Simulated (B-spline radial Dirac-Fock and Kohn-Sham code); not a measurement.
# Magnetic form factor of the 6d shell of Rg

System: the Rg atom, configuration [Rn] 5f14 6d9 7s1 7p1 (not the ground configuration).

Model: configuration-average Dirac-Fock orbitals. Program: a radial finite-basis atomic code. ⟨j_K⟩ is the integral of the 6d radial density with the spherical Bessel function j_K(4πsr), s = sin θ/λ.

| s (Å⁻¹) | ⟨j0⟩ | ⟨j2⟩ | ⟨j4⟩ |
| --- | --- | --- | --- |
| 0 | 1.0000 | 0.0000 | 0.0000 |
| 0.05 | 0.9351 | 0.0256 | 0.0003 |
| 0.1 | 0.7656 | 0.0882 | 0.0040 |
| 0.15 | 0.5491 | 0.1573 | 0.0156 |
| 0.2 | 0.3414 | 0.2069 | 0.0359 |
| 0.25 | 0.1759 | 0.2260 | 0.0610 |
| 0.3 | 0.0626 | 0.2170 | 0.0851 |
| 0.35 | -0.0034 | 0.1884 | 0.1036 |
| 0.4 | -0.0332 | 0.1501 | 0.1143 |
| 0.45 | -0.0392 | 0.1100 | 0.1167 |
| 0.5 | -0.0317 | 0.0736 | 0.1119 |
| 0.6 | -0.0041 | 0.0210 | 0.0884 |
| 0.7 | 0.0172 | -0.0035 | 0.0582 |
| 0.8 | 0.0249 | -0.0084 | 0.0315 |
| 0.9 | 0.0224 | -0.0036 | 0.0125 |
| 1 | 0.0153 | 0.0036 | 0.0018 |
| 1.1 | 0.0076 | 0.0093 | -0.0023 |
| 1.2 | 0.0017 | 0.0123 | -0.0023 |
| 1.4 | -0.0029 | 0.0112 | 0.0027 |
| 1.6 | -0.0011 | 0.0059 | 0.0069 |

Radial moments of the shell: ⟨r²⟩ = 3.652, ⟨r⁴⟩ = 23.88, ⟨r⁶⟩ = 274.0 in powers of bohr.

Values without a named source are computed, but for edge energies of neutral atoms, which are taken from tables.
